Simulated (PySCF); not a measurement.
## Distorted geometries of [Ra(OCH3)]+

[Ra(OCH3)]+ (singlet). PySCF 2.14.0, RKS PBE, Ra CRENBL with ECP78, O def2-SVP, C def2-SVP, H def2-SVP; non-relativistic Hamiltonian with scalar-relativistic core potentials where named; density fitting; no spin-orbit coupling. Relaxed geometry:

```xyz
6

Ra    0.0000    0.0000   -0.2931
O     0.0000    0.0000    1.9624
C     0.0000    0.0000    3.3688
H    -1.0360    0.0000    3.7788
H     0.5181   -0.8972    3.7788
H     0.5181    0.8972    3.7788
```

Q: Order these distorted geometries by energy above the relaxed one, lowest first.
A.
```xyz
6

Ra   -0.0385   -0.0142   -0.2553
O    -0.0118   -0.0254    2.0032
C     0.0271   -0.0144    3.4787
H    -0.9303    0.0573    3.7993
H     0.3821   -0.8484    3.7209
H     0.5716    0.8454    3.6280
```
B.
```xyz
6

Ra   -0.0629    0.1087   -0.2871
O    -0.0881   -0.2407    1.6876
C     0.1678   -0.0233    3.4523
H    -0.8867    0.0263    3.9002
H     0.4991   -1.0326    3.6763
H     0.3710    1.1617    3.9454
```
C.
```xyz
6

Ra    0.1708   -0.1383   -0.2642
O    -0.0567    0.0227    1.9744
C    -0.0205    0.0936    3.4061
H    -1.0918   -0.0509    3.7316
H     0.5766   -0.7436    3.6580
H     0.4219    0.8167    3.8687
```

A: C (0.74 eV), A (1.18 eV), B (2.96 eV).

Q: Which forces (eV/Å) act in the one that lies 0.74 eV up?

A: 
```
Ra  -0.06  0.03  0.04
O    0.42  1.02  0.04
C   -4.62 -5.48 -4.19
H    0.73  0.15  0.43
H    0.64 -1.82  1.11
H    2.88  6.10  2.56
```
Forces carry noise of the integration grid, about 0.01 to 0.03 eV/Å.

Time and hardware: 5 timed runs behind this (inputs of 6 atoms) needed 1.3 to 16 s of wall time each (median 1.9 s), on 2 threads of AMD EPYC 9B45 (Zen 5). The hosts were shared with other jobs.
